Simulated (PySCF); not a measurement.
# Structure elucidation problem

Molecular formula: C$_{4}$H$_{10}$FNSi. Simulated spectra:

¹H NMR (400 MHz, computed): δ 6.20 (m, 1H), 5.69 (m, 1H), 5.25 (m, 1H), 2.67 (s, 3H), 2.11 (s, 3H), 0.42 (br s, 1H).

¹³C{¹H} NMR (computed): δ 153.7, 136.7, 28.3, 24.9.

PySCF 2.14 calculation with PBE0/pcSseg-1 with gauge-including orbitals and GFN2-xTB geometry; a single conformation, no solvent model, no relativistic terms, equivalent nuclei averaged.

δ = σ(ref) − σ, references computed at the same level: TMS for ¹H, ¹³C.

Q: Which candidate is it?
A. F[C@@H]([SiH3])[C@H]1CCN1
B. C=C(C)[Si@@H](F)NC
C. F[C@H]1C[C@@H](N[SiH3])C1
D. C[SiH2]N1CC(F)C1

A: B. 

1. The formula gives 1 degree of unsaturation (no ring in the answer).
2. 4 carbon signals for 4 carbons: no two carbons are equivalent.
3. Carbon types of the structure: 1 × C, 1 × CH2, 2 × CH3, leaving 2 H on heteroatoms.
4. δC 153.7: fully substituted alkene carbon; the olefinic region.
5. δC 136.7: terminal =CH2 carbon; the olefinic region.
6. δC 28.3: methyl carbon bonded to N; the inductive effect lowers its shielding.
7. δC 24.9: allylic methyl carbon; aliphatic region, no heteroatom directly attached.
8. δH 6.20, 5.69: hydrogen on a terminal =CH2 carbon; attached to an sp2 carbon and in the plane of the double bond.

The others: F[C@H]1C[C@@H](N[SiH3])C1 would give 3 carbon signals, not 4; F[C@@H]([SiH3])[C@H]1CCN1 would give 7 signals for carbon-bound and other non-exchanging H, not 5; C[SiH2]N1CC(F)C1 would give 3 carbon signals, not 4.

OH/NH shifts are gas-phase values; hydrogen bonding in solution moves them, usually downfield. Splittings by ¹⁹F in the carbon and heteronuclear signals aren't shown, as no couplings were computed. Shifts are as computed. Against solution values, carbons near 30 ppm lie about +3 ppm off and those near 130 ppm about +5 ppm. Of 1309 compounds with measured shifts, 239 miss one by over three times the rms of a fit or turn the order of signals round; such compounds aren't used in these exercises. Multiplicities follow the n + 1 count of equivalent neighbours, as no J values were calculated; m marks all less simple cases, F and P coupling included.

Timing: 4 timed runs behind this (PBE0/pcSseg-1 NMR shielding; inputs of 17 atoms) took 28 to 89 s of wall time each, on one thread of various Arm Neoverse and Intel Xeon processors. The hosts were shared, so the times are rough.
